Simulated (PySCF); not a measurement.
# What settings do to a single point of [Gd(NH2)4]−

The sound run of [Gd(NH2)4]− (singlet in the valence; each metal's 4f electrons, 7 of them, lie in its core potential, out of spins and levels) uses PySCF 2.14.0, RKS PBE, Gd lcecp-1-SVP with ECP53, N def2-SVP, H def2-SVP; non-relativistic Hamiltonian with scalar-relativistic core potentials where named; density fitting; no spin-orbit coupling, grid (50, 194), threshold 1e-8 Eh and 55 cycles, at the relaxed geometry:

```xyz
13

Gd    0.0001    0.0000    0.0000
N     1.3734    1.3491    1.2329
H     2.2440    1.0167    1.6751
H     1.3494    2.3606    1.4219
N    -1.3732   -1.2329    1.3492
H    -1.3492   -1.4203    2.3612
H    -2.2445   -1.6745    1.0180
N     1.3734   -1.3491   -1.2329
H     1.3494   -2.3606   -1.4219
H     2.2440   -1.0167   -1.6751
N    -1.3732    1.2329   -1.3492
H    -2.2445    1.6745   -1.0180
H    -1.3492    1.4203   -2.3612
```

There Gd1 has a Mulliken charge of 0.39 e and the dipole about the centre of mass is 0.00 D. Each run below changes one thing and starts from free metal ions and neutral atoms unless it says otherwise; with 55 cycles, smearing, a level shift and second-order steps follow where DIIS fails, and their cycles count. Energy shifts count from the sound run. On f atoms grids over 110 angular points are at least (60, 302).

```json
{"change": "charge changed by +5, spin kept, limit 78 cycles", "outcome": "refused", "cycles": "–", "energy shift (eV)": "–", "largest force component (eV/Å)": "–", "charge on Gd1 (e)": "–", "dipole about the centre of mass (D)": "–"}
{"change": "all coordinates × 0.94", "outcome": "converged", "cycles": "9", "energy shift (eV)": "1.31", "largest force component (eV/Å)": "3.12", "charge on Gd1 (e)": "0.23", "dipole about the centre of mass (D)": "0.00"}
```

(1) One further run converged with energy shift (eV) 17.64, largest force component (eV/Å) 1.25, charge on Gd1 (e) -1.97, dipole about the centre of mass (D) 0.00. Which change was it?
A. grid (30, 86)
B. spin (2S) set to 8, limit 90 cycles
C. threshold 0.0001

(2) And the other changes listed?

Unsound on purpose, so not properties of the compound: spin (2S) set to 8, limit 90 cycles.

Forces carry noise of the integration grid, about 0.01 to 0.03 eV/Å.

An lcecp potential fixes the number of 4f electrons, so in runs with it no electron can move into or out of that shell.

Answers

(1) B.

(2) 
```csv
change,outcome,cycles,energy shift (eV),largest force component (eV/Å),charge on Gd1 (e),dipole about the centre of mass (D)
"grid (30, 86)",converged,9,-0.0084,0.04,0.39,0.00
threshold 0.0001,converged,6,0.0000,0.02,0.39,0.00
```

Cost: 6 of the runs behind this (PySCF; inputs of 13 atoms) needed 5.8 s to 3.6 min of wall time each (median 11 s), on 2 threads of Arm Neoverse V2. The hosts were shared with other jobs.
